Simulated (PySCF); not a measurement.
# Dipole response of Po (polonium, neutral)

[Xe] 4f14 5d10 6s2 6p3 7s1, high-spin 5S determinant (an excited configuration). Computed with PySCF 2.14 in aug-cc-pwCVTZ-DK3 (11s10p8d5f1g, 125 functions), with the spin-free X2C one-electron Hamiltonian (Gaussian nucleus). Coupled (time-dependent) response in atomic units; α is the mean over directions.

```json
{"method": "UHF", "mean α (bohr³)": "439.9", "C₆ (like pair)": "7348", "S(−4)": "202400"}
```

S(−4) is the Cauchy moment in α(ω) = α(0) + S(−4) ω² + …

α(iu) at UHF:

| u (hartree) | α(iu) (bohr³) |
| --- | --- |
| 0 | 439.9 |
| 0.0500 | 211.3 |
| 0.100 | 93.75 |
| 0.200 | 40.52 |
| 0.300 | 26.40 |
| 0.500 | 15.37 |
| 0.750 | 9.577 |
| 1.00 | 6.713 |
| 1.50 | 4.021 |
| 2.00 | 2.774 |
| 3.00 | 1.599 |
| 5.00 | 0.7394 |

Spin-orbit coupling, which splits the p, d and f shells strongly at this Z, is absent. Spin-orbit coupling is strong in this species (close to jj coupling), so the high-spin LS determinant is a model state, not a physical level. The outer electron is Rydberg-like, and this basis confines it to a smaller radius and binds it less than a complete one would.
